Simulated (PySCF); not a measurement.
From results back to the method.

C₃H₇PSi.
Bonds: C1–C2, C2–C3 (triple), C3–Si4, Si4–P5. Hydrogens: H6, H7, H8 on C1; H9, H10 on Si4; H11, H12 on P5.

The closed-shell ground state was solved 4 times with PySCF (density fitting, gas phase), always with PBE0, in these basis sets: 6-31G, STO-3G, aug-cc-pVDZ and pcSseg-2. Isolated species at its PBE0-D3(BJ)/def2-SVP geometry (one conformer only).

| row | total energy (Eh) | HOMO (eV) | LUMO (eV) | dipole (D) |
| --- | --- | --- | --- | --- |
| P | -749.0016 | -7.22 | -0.25 | 2.47 |
| Q | -748.7918 | -7.08 | 0.04 | 2.99 |
| R | -740.3147 | -4.48 | 4.41 | 0.87 |
| S | -748.9361 | -7.19 | -0.32 | 2.36 |

Task: Which basis belongs to which row?

Result: P = pcSseg-2, Q = 6-31G, R = STO-3G, S = aug-cc-pVDZ. From the lowest total energy up: pcSseg-2 (292 functions) 0 eV; aug-cc-pVDZ (186 functions) +1.78 eV; 6-31G (67 functions) +5.71 eV; STO-3G (40 functions) +236.38 eV.

Conformer computed: `[CH3:1][C:2]#[C:3][SiH2:4][PH2:5]`: H–P5–Si4–C3 47°, H–P5–Si4–C3 -47°.

Timing: 4 timed runs behind this (inputs of 12 atoms) took 5.4 to 69 s of wall time each, on one thread of Arm Neoverse N1 or Arm Neoverse V1. Of these: PBE0/STO-3G NMR shielding, 5.4 s; PBE0/pcSseg-2 NMR shielding, 69 s. Each time covers all that its run computed. The hosts were shared with other jobs, which can slow a run.
